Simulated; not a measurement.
Molecular dynamics of CH$_{9}$FO$_{2}$Si

input.yaml

```yaml
crystal:
  periodic: [false, false, false]
  atoms:
    - { symbol: Si, position_ang: [-0.0375, 0.8224, 0.8472] }
    - { symbol: H, position_ang: [1.2349, -0.0793, -0.1971] }
    - { symbol: O, position_ang: [-1.0348, 0.8379, -0.4223] }
    - { symbol: C, position_ang: [-0.8277, 0.7195, -1.7964] }
    - { symbol: H, position_ang: [1.0996, 1.6756, 1.1574] }
    - { symbol: H, position_ang: [-1.1104, 1.2203, 1.7735] }
    - { symbol: H, position_ang: [0.7756, -1.7824, 1.1714] }
    - { symbol: O, position_ang: [0.0997, -0.9656, 1.872] }
    - { symbol: H, position_ang: [1.4751, -1.0284, -0.1649] }
    - { symbol: F, position_ang: [1.4468, -2.166, 0.2501] }
    - { symbol: H, position_ang: [-1.784, 0.889, -2.2925] }
    - { symbol: H, position_ang: [-0.1067, 1.4628, -2.1443] }
    - { symbol: H, position_ang: [-0.458, -0.2759, -2.0558] }
    - { symbol: H, position_ang: [-0.7728, -1.33, 2.0016] }
magnetization:
  spin_polarized: true
basis:
  gaussian: { orbitals: STO-3G }
hamiltonian:
  xc: pbe0
  dispersion: d4
md:
  timestep: 0.5
  n_steps: 150
  ensemble: nve
  temperature: 300.0
  initial_velocities: maxwell_boltzmann
  seed: 11002
```

Launched with:

```bash
$ dft run input.yaml --threads 1 --pin off --max-ram 2048MiB --backend cpu --events-out ev --progress --plain --runs-dir out
```

It starts from a rough guess of a transition structure, not a stationary point.

Output, in part (step lines, the closing report, with atoms numbered from 0):

```
md step     0: t =     0.00 fs  T =   300.0 K  F+E_penalty+E_count = -15657.71782119 eV  E_kin = 0.465336 eV  conserved = -15657.25248519 eV  (25 SCF iters)
md step     1: t =     0.50 fs  T =   311.6 K  F+E_penalty+E_count = -15657.73722568 eV  E_kin = 0.483263 eV  conserved = -15657.25396225 eV  (27 SCF iters)
md step     2: t =     1.00 fs  T =   331.1 K  F+E_penalty+E_count = -15657.76913841 eV  E_kin = 0.513540 eV  conserved = -15657.25559871 eV  (29 SCF iters)
md step     3: t =     1.50 fs  T =   342.8 K  F+E_penalty+E_count = -15657.78797795 eV  E_kin = 0.531673 eV  conserved = -15657.25630470 eV  (29 SCF iters)
md step     4: t =     2.00 fs  T =   338.7 K  F+E_penalty+E_count = -15657.78131464 eV  E_kin = 0.525342 eV  conserved = -15657.25597282 eV  (29 SCF iters)
md step     5: t =     2.50 fs  T =   320.8 K  F+E_penalty+E_count = -15657.75263037 eV  E_kin = 0.497545 eV  conserved = -15657.25508526 eV  (29 SCF iters)
md step     6: t =     3.00 fs  T =   296.9 K  F+E_penalty+E_count = -15657.71472308 eV  E_kin = 0.460596 eV  conserved = -15657.25412700 eV  (29 SCF iters)
md step     7: t =     3.50 fs  T =   276.5 K  F+E_penalty+E_count = -15657.68225230 eV  E_kin = 0.428881 eV  conserved = -15657.25337117 eV  (28 SCF iters)
[... lines left out ...]
Total energy: -15658.77601067 eV, -575.4494044924 hartree
Atom 0 at    -0.114577     0.867479     1.027078 Å, force     0.491277    -1.899303    -1.348873 eV/Å
Atom 1 at     1.918585    -2.142945    -2.304487 Å, force    -0.059964    -0.321627     1.260850 eV/Å
Atom 2 at    -1.219221     0.962308    -0.352924 Å, force     0.607672     0.106573     0.432559 eV/Å
Atom 3 at    -0.795074     0.706491    -1.747384 Å, force    -2.309840     0.926095    -0.441692 eV/Å
Atom 4 at     1.304184     1.068067     0.727602 Å, force    -0.432115    -0.176820    -0.265079 eV/Å
Atom 5 at    -0.373466     1.887417     2.034801 Å, force    -0.778483    -0.380226    -0.153225 eV/Å
Atom 6 at     0.882673    -1.839228     0.693954 Å, force     0.863753    -0.082066     0.114956 eV/Å
Atom 7 at    -0.082279    -0.823494     1.580934 Å, force     1.136881     1.259957    -0.934149 eV/Å
Atom 8 at     1.883576    -2.292147    -1.554185 Å, force    -0.005807     0.377996    -0.865752 eV/Å
Atom 9 at     1.744136    -2.280217     0.366925 Å, force    -1.124135     0.403242    -0.086283 eV/Å
Atom 10 at    -1.496021     1.345392    -2.399821 Å, force     0.834746    -0.423581     1.075622 eV/Å
Atom 11 at     0.206598     1.028682    -2.068311 Å, force     0.558539    -0.397973     0.395518 eV/Å
Atom 12 at    -1.068372    -0.314219    -2.140428 Å, force     0.904314     0.183671     0.836370 eV/Å
Atom 13 at    -0.934285    -1.167693     1.981143 Å, force    -0.686837     0.424063    -0.020821 eV/Å
Dipole moment:    -0.474869     0.401249     0.231235 e Å
```

The steps, from the saved trajectory:

| time (fs) | T (K) | potential energy less start (eV) | conserved less start (meV/atom) |
| --- | --- | --- | --- |
| 0.0 | 300 | 0.000 | 0.00 |
| 2.5 | 321 | -0.035 | -0.19 |
| 5.0 | 294 | 0.009 | -0.06 |
| 7.5 | 417 | -0.183 | -0.13 |
| 10.0 | 639 | -0.532 | -0.39 |
| 12.5 | 539 | -0.372 | -0.10 |
| 15.0 | 515 | -0.336 | -0.23 |
| 17.5 | 561 | -0.408 | -0.16 |
| 20.0 | 513 | -0.332 | -0.15 |
| 22.5 | 423 | -0.193 | -0.16 |
| 25.0 | 370 | -0.109 | 0.01 |
| 27.5 | 542 | -0.379 | -0.31 |
| 30.0 | 549 | -0.388 | -0.08 |
| 32.5 | 600 | -0.469 | -0.31 |
| 35.0 | 525 | -0.351 | -0.15 |
| 37.5 | 557 | -0.400 | -0.12 |
| 40.0 | 656 | -0.555 | -0.21 |
| 42.5 | 691 | -0.608 | -0.11 |
| 45.0 | 665 | -0.568 | -0.16 |
| 47.5 | 685 | -0.599 | -0.14 |
| 50.0 | 854 | -0.862 | -0.23 |
| 52.5 | 1058 | -1.180 | -0.28 |
| 55.0 | 1165 | -1.344 | -0.17 |
| 57.5 | 1311 | -1.574 | -0.46 |
| 60.0 | 1161 | -1.336 | -0.03 |
| 62.5 | 1061 | -1.183 | -0.18 |
| 65.0 | 947 | -1.006 | -0.20 |
| 67.5 | 935 | -0.986 | -0.07 |
| 70.0 | 1020 | -1.120 | -0.21 |
| 72.5 | 960 | -1.026 | -0.13 |
| 75.0 | 979 | -1.058 | -0.34 |

The run went to its last step. The conserved energy stayed within 0.46 meV per atom of its start (net change -0.34 meV per atom), so the integration is sound. The system heated up, since it started high on the potential surface and ran downhill. A run of 0.075 ps of so small a system gives no equilibrium averages. The orbitals stay closed-shell, which can raise the energy where a bond breaks towards radicals; this wasn't checked here. Limits of this set-up: minimal basis.

The step under study would form Si1–O8, H7–F10, H2–H9 and break Si1–H2, H7–O8, H9–F10. These pairs go: Si1–O8 2.07 → 1.78 Å, H7–F10 1.20 → 1.02 Å, H2–H9 0.98 → 0.77 Å, Si1–H2 1.88 → 4.93 Å, H7–O8 1.27 → 1.66 Å, H9–F10 1.21 → 1.93 Å. In the last frame they stand as after the step (other bonds may differ from the relaxed reactants and products). It ends as CH6O2Si + FH + H2. Pairs count as bonded within 1.25 times the sum of covalent radii (0.12 Å more for H–H).

Last frame:

```xyz
14
Properties=species:S:1:pos:R:3
Si -0.115 0.868 1.027
H 1.919 -2.143 -2.304
O -1.219 0.962 -0.353
C -0.795 0.707 -1.747
H 1.304 1.068 0.728
H -0.373 1.887 2.035
H 0.883 -1.839 0.694
O -0.082 -0.824 1.581
H 1.884 -2.292 -1.554
F 1.744 -2.280 0.367
H -1.496 1.345 -2.400
H 0.207 1.029 -2.068
H -1.068 -0.314 -2.140
H -0.934 -1.168 1.981
```

Time of the run: 10 min on 1 CPU thread of a shared host.
